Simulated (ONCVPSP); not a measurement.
Cutoff test, H (Z = 1), ONCV

```
Element                 : hydrogen
Generator               : ONCVPSP 4.0.1
Type                    : optimised norm-conserving Vanderbilt (ONCV)
Functional              : PBEsol
Relativity              : scalar-relativistic
Frozen core             : none
Valence charge          : 1
Reference configuration : 1s1
Partial waves           : 1s: rc 1.50 bohr, ncon 4, nbas 8, qcut 6.3 1/bohr, 2 projectors, debl 3.3 Ha; p scattering state at 0.11 Ha: rc 1.30 bohr, ncon 3, nbas 7, qcut 5.2 1/bohr, local
Local potential         : the p channel
Core correction         : none
```

Q: For each optimised wave give the share of its norm inside rc, the residual kinetic energy above qcut (Ha) and the cutoffs (Ha) for errors of 10, 1, 0.1 and 0.01 mHa per electron.

A:

```json
{"wave": "1s", "norm inside rc": "0.525", "residual KE": "6.8e-06", "10 mHa": "6.3", "1 mHa": "11.3", "0.1 mHa": "15.6", "0.01 mHa": "19.6"}
{"wave": "s projector 2", "norm inside rc": "0.181", "residual KE": "2.6e-04", "10 mHa": "10.1", "1 mHa": "17.2", "0.1 mHa": "23.6", "0.01 mHa": "87.3"}
{"wave": "p projector 1", "norm inside rc": "0.013", "residual KE": "1.7e-06", "10 mHa": "0.7", "1 mHa": "2.0", "0.1 mHa": "5.1", "0.01 mHa": "9.7"}
```

The occupied waves need 11 Ha and 16 Ha for 1 and 0.1 mHa.

Cost: the ONCVPSP run behind this took 1.6 s of wall time on one thread (processor not recorded).
